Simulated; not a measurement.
Ni I, configuration [Ar] 3d8 4s1 4d1 (not the ground configuration). Method: non-relativistic Kohn-Sham, revPBE, spin-unpolarised, spherical densities, point nucleus; computed with a radial shooting solver on a logarithmic mesh with Libxc functionals.

Unscreened Slater integrals over Kohn-Sham orbitals (hartree).

| integral | value |
|---|---|
| F0(4d,4d) | 0.090648 |
| F2(4d,4d) | 0.047675 |
| F4(4d,4d) | 0.031192 |
| F0(4d,4s) | 0.11723 |
| G2(4d,4s) | 0.0067270 |
| F0(4d,3d) | 0.11928 |
| F2(4d,3d) | 0.0048216 |
| F4(4d,3d) | 0.0013539 |
| G0(4d,3d) | 0.0015415 |
| G2(4d,3d) | 0.0013044 |
| G4(4d,3d) | 0.00089279 |
| F0(4d,3p) | 0.11957 |
| F2(4d,3p) | 0.0034686 |
| G1(4d,3p) | 0.0015702 |
| G3(4d,3p) | 0.0010371 |
| F0(4s,4s) | 0.34742 |
| F0(4s,3d) | 0.44117 |
| G2(4s,3d) | 0.051543 |
| F0(4s,3p) | 0.45087 |
| G1(4s,3p) | 0.024668 |
| F0(3d,3d) | 0.95353 |
| F2(3d,3d) | 0.43205 |
| F4(3d,3d) | 0.26713 |
| F0(3d,3p) | 1.0421 |
| F2(3d,3p) | 0.48563 |
| G1(3d,3p) | 0.60046 |
| G3(3d,3p) | 0.36258 |
| F0(3p,3p) | 1.1552 |
| F2(3p,3p) | 0.57687 |

Derived for the open shells (J is the average intra-shell exchange parameter used in DFT+U). 3d: Racah B = F2/49 - 5 F4/441 = 0.005789 hartree, C = 35 F4/441 = 0.02120 hartree, C/B = 3.66, F4/F2 = 0.618, J = (F2 + F4)/14 = 0.04994 hartree. 4d: Racah B = F2/49 - 5 F4/441 = 0.0006193 hartree, C = 35 F4/441 = 0.002476 hartree, C/B = 4.00, F4/F2 = 0.654, J = (F2 + F4)/14 = 0.005633 hartree.

Timing: the calculation behind this took 0.14 s on one thread (processor not recorded).
